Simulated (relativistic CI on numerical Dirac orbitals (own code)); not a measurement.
## Calculated levels, Rg43+

Computed by Dirac-Coulomb-Breit CI, separate exchange-only KLI orbitals for each configuration, a model potential for QED, unscaled Slater integrals (own radial code, finite nucleus).

CI space (outside the closed core [Kr] 4d10 4f14): 5s2.5p6, 5s2.5p5.5d, 5s2.5p5.5f, 5s.5p6.5d, 5s2.5p5.5g, 5s.5p6.5f, 5s2.5p5.6s, 5s.5p6.5g, 5p6.5d2, 5p5.5d3, 5p5.5d2.5f, 5p5.5d2.5g, 5p5.5d2.6s. Double excitations out of closed p, d and f shells are left out; levels of such configurations are missing from the list, as are those of other unlisted configurations, and high levels can miss mixing partners.

```csv
No.,Configuration,Term,J,E (eV),%,Landé g,Lifetime (s)
1,5s2.5p6,1S,0,0.00,100,,
2,5s2.5p5.5d,3P°,0,157.66,100,,
3,5s2.5p5.5d,3P°,1,162.77,66,1.165,4.26e-11
4,5s2.5p5.5d,3F°,3,164.48,55,1.066,1.07e-02
5,5s2.5p5.5d,3D°,2,165.65,54,1.070,7.06e-03
6,5s2.5p5.5d,3F°,4,201.29,100,1.246,3.47e-06
7,5s2.5p5.5d,1D°,2,203.55,47,1.202,2.40e-06
8,5s2.5p5.5d,3D°,3,208.19,70,1.230,2.29e-06
9,5s2.5p5.5d,1P°,1,224.86,57,0.985,4.20e-13
10,5s2.5p5.5d,3F°,2,406.76,74,0.763,5.58e-09
11,5s2.5p5.5f,3D,1,409.84,99,0.496,6.84e-13
12,5s2.5p5.5f,3D,2,414.78,64,0.988,6.28e-13
13,5s2.5p5.5f,3G,4,415.69,56,1.035,5.57e-13
14,5s2.5p5.5f,3F,3,418.11,53,1.005,5.42e-13
15,5s2.5p5.5d,3D°,1,422.06,45,0.837,1.15e-13
16,5s2.5p5.5f,3G,5,424.20,100,1.196,7.51e-13
17,5s2.5p5.5f,1F,3,426.69,47,1.129,7.82e-13
18,5s2.5p5.5f,3F,4,430.18,70,1.173,7.32e-13
19,5s2.5p5.5f,1D,2,433.36,64,0.952,8.39e-13
20,5s2.5p5.5d,3P°,2,447.76,46,1.280,5.35e-09
21,5s2.5p5.5d,3F°,3,449.62,43,1.107,5.35e-09
22,5s2.5p5.6s,3P°,2,505.64,100,1.496,1.11e-09
23,5s2.5p5.6s,1P°,1,508.00,66,1.163,1.84e-13
24,5s.5p6.5d,3D,1,529.98,99,0.495,1.27e-13
25,5s.5p6.5d,3D,2,532.30,68,1.108,1.40e-13
26,5s.5p6.5d,3D,3,568.49,99,1.326,1.46e-13
27,5s.5p6.5d,1D,2,574.85,69,1.047,1.45e-13
28,5s2.5p5.5g,3F°,2,624.49,99,0.664,1.00e-12
29,5s2.5p5.5g,3F°,3,627.58,75,1.012,1.02e-12
30,5s2.5p5.5g,3H°,5,628.40,55,1.021,9.26e-13
31,5s2.5p5.5g,3H°,6,628.56,100,1.164,1.04e-12
32,5s2.5p5.5g,3G°,4,631.23,58,1.098,9.82e-13
33,5s2.5p5.5g,1G°,4,632.15,63,0.981,9.52e-13
34,5s2.5p5.5g,3G°,5,634.21,70,1.138,1.01e-12
35,5s2.5p5.5g,1F°,3,634.46,61,0.903,1.05e-12
36,5s2.5p5.5f,3G,3,659.65,73,0.822,5.53e-13
37,5s2.5p5.5f,3F,2,665.70,44,0.885,5.26e-13
38,5s2.5p5.5f,3D,3,671.87,53,1.199,5.95e-13
39,5s2.5p5.5f,3G,4,672.08,41,1.080,7.54e-13
40,5s2.5p5.6s,3P°,0,751.46,100,,8.86e-10
41,5s2.5p5.6s,3P°,1,752.35,66,1.326,6.46e-13
42,5s.5p6.5f,3F°,2,782.55,99,0.663,1.14e-13
43,5s.5p6.5f,3F°,3,783.21,73,1.055,1.17e-13
44,5s.5p6.5f,3F°,4,791.88,99,1.244,1.25e-13
45,5s.5p6.5f,1F°,3,796.19,74,1.018,1.21e-13
46,5s2.5p5.5g,3H°,4,873.16,72,0.858,9.25e-13
47,5s2.5p5.5g,3F°,4,875.98,56,1.153,8.13e-13
48,5s2.5p5.5g,3H°,5,876.12,39,1.065,1.04e-12
49,5s2.5p5.5g,3G°,3,876.81,42,0.913,8.06e-13
50,5s.5p6.5g,3G,3,994.95,100,0.747,1.34e-13
51,5s.5p6.5g,3G,4,995.43,93,1.043,1.30e-13
52,5s.5p6.5g,3G,5,996.59,100,1.197,1.30e-13
53,5s.5p6.5g,1G,4,999.23,93,1.001,1.32e-13
54,5p6.5d2,3F,2,1062.66,71,0.776,
55,5p6.5d2,3P,0,1070.69,67,,
56,5p6.5d2,3F,3,1101.61,100,1.079,
57,5p6.5d2,3P,2,1105.19,50,1.172,
58,5p6.5d2,3P,1,1106.43,100,1.497,
59,5p6.5d2,1G,4,1106.77,73,1.061,
60,5p6.5d2,3F,4,1143.51,74,1.181,
61,5p6.5d2,1D,2,1146.45,47,1.205,
62,5p6.5d2,1S,0,1155.12,67,,
63,5p5.5d3(2D),3D°,2,1222.03,28,1.096,
64,5p5.5d3(4F),5D°,1,1224.19,26,1.029,
65,5p5.5d3(2D),3P°,0,1224.81,48,,
66,5p5.5d3(2D),3F°,3,1226.52,25,1.067,
67,5p5.5d3(4F),5F°,3,1257.21,37,1.282,
68,5p5.5d3(4P),5S°,2,1259.53,27,1.508,
69,5p5.5d3(4F),5G°,4,1259.69,30,1.191,
70,5p5.5d3(4F),5D°,2,1261.64,39,1.119,
```

Energies count from the lowest computed level; ° marks odd parity; lifetimes are radiative, by E1, M1, E2, M2, E3 decay to levels of this space only; some are left blank where a channel outside the calculation adds to the decay or the decay crosses a small, uncertain gap. Percentages are summed over parent terms; the parents shown are those of the largest component, closed shells are left out there.

The mean weight of the leading LS term, summed over parents, in these 70 levels is 67 %, and that of the leading jj configuration (from the same eigenvectors) 96 %, so jj coupling describes them better and the LS labels are nominal.

At this charge energies of transitions that change n are usually good to better than 1 %, and those within a shell (Δn = 0) to a few per cent.

LS names give the leading component of a level, which can be under half, so a name can repeat, a term be missing and a line seem to break the LS rules.

The run behind this took 0.99 s on one thread of Intel Xeon 6975P-C (Granite Rapids). The host was shared, so the time is rough.
